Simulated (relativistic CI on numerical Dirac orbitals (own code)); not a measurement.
## Radial parameters of Mc¹⁰⁴⁺

These numbers are calculated, not measured: Dirac-Coulomb-Breit CI, orbitals from a KLI potential per configuration, model QED (radiative potential, 1s self-energy scaled to tabulated hydrogen-like ionisation energies up to Z = 110 and extrapolated), unscaled Slater integrals (own radial code, finite nucleus).

Slater integrals F^k, G^k are unscaled and averaged over j, outside the closed core [Ne]; ζ comes from projecting the Hamiltonian with its Breit term on Σ l·s of the shell.

- 3p: ζ(3p) = 1.9337e+07 cm⁻¹; <r>(3p) = 0.1009, <r^2>(3p) = 0.01204 (bohr units).
- 3d: ζ(3d) = 2.0378e+06 cm⁻¹; <r>(3d) = 0.09369, <r^2>(3d) = 0.01014 (bohr units).
- 4p: ζ(4p) = 7.8522e+06 cm⁻¹; <r>(4p) = 0.1928, <r^2>(4p) = 0.04276 (bohr units).

Averages of the first 10 configurations, taken without configuration mixing, which lowers the lowest level and can move excited configurations by several eV; other configurations of the list can lie among them:

```tsv
Configuration	Parity	States	Average energy above the lowest level (eV)
3s	even	2	0.3
3p	odd	6	2699.5
3d	even	10	4598.9
4s	even	2	10311.7
4p	odd	6	11405.3
4d	even	10	12177.5
4f	odd	14	12408.9
5s	even	2	14778.9
5p	odd	6	15321.6
5d	even	10	15707.3
```

The calculation behind this needed 0.71 s of wall time on one thread (processor not recorded).
